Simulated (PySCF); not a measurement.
## TiBrMe3: computed shieldings and shifts

TiBrMe3, C3H9BrTi, point group C1.

Bonds: Ti1-Br2 2.364 Å, Ti1-C3 2.038 Å, Ti1-C7 2.038 Å, Ti1-C11 2.039 Å. C3 carries H4, H5, H6; C7 carries H8, H9, H10; C11 carries H12, H13, H14.

GIAO calculations in PySCF 2.14.0 with density-fitted response routines on the PBE0-D3(BJ)/def2-SVP structure: isolated species, non-relativistic, equivalent atoms averaged; basis pcSseg-1 (pcSseg-2 on Ti).

(1) Give the isotropic shieldings (ppm) with B3LYP, PBE, PBE0.

(2) And the chemical shifts, against references computed in the same way?

(3) Which part of the shielding of Br2 depends on the functional?

(4) What couplings does PBE/pcJ-1 (pcSseg-1 on Br, pcSseg-1 on Ti) (without the spin–dipole term) give?

Answers

(1) 
| atoms | environment | B3LYP | PBE | PBE0 |
| --- | --- | --- | --- | --- |
| Br2 | bromine bonded to Ti | 1295 | 1182 | 1405 |
| Ti1 | Ti bonded to 3 C, Br | -2232 | -2234 | -2174 |
| C3/C7/C11 | carbon bonded to Ti, 3 H | 102.4 | 106.6 | 107.1 |
| H4/H5/H6/H8/H9/H10/H12/H13/H14 | hydrogen on a carbon bonded to Ti | 29.12 | 28.80 | 28.97 |
| HOMO–LUMO gap (eV) | – | 5.47 | 3.38 | 6.00 |

(2) 
```tsv
atoms	nucleus, reference	B3LYP	PBE	PBE0
Br2	⁷⁹Br, HBr	1250	1370	1179
Ti1	⁴⁹Ti, TiCl4	1231	1247	1234
C3/C7/C11	¹³C, TMS	76.8	73.4	77.3
H4/H5/H6/H8/H9/H10/H12/H13/H14	¹H, TMS	2.26	2.40	2.29
```

(3) Diamagnetic: B3LYP 3129, PBE 3128, PBE0 3129 ppm; paramagnetic: B3LYP -1834, PBE -1946, PBE0 -1723 ppm. The diamagnetic part, set mainly by inner electrons, hardly moves; the paramagnetic part goes with low-lying magnetically allowed excitations and carries the spread.

(4) ¹J(C3,H4) = 119.9, ²J(H4,H5) = -11.7 Hz (averaged over equivalent pairs; isotopes ¹³C, ¹H).

Relativistic effects, spin–orbit coupling among them, are left out; they matter for Br and for the light atoms bonded to it.

Timing: 4 timed runs behind this (inputs of 14 atoms) took 33 to 52 s of wall time each, on one thread of Arm Neoverse V1. For example: B3LYP/pcSseg-1 Ti:pcSseg-2 NMR shielding, 33 s; PBE/pcSseg-1 Ti:pcSseg-2 NMR shielding, 49 s; PBE0/pcSseg-1 Ti:pcSseg-2 NMR shielding, 50 s. This isn't a like-for-like benchmark. The hosts were shared with other jobs.
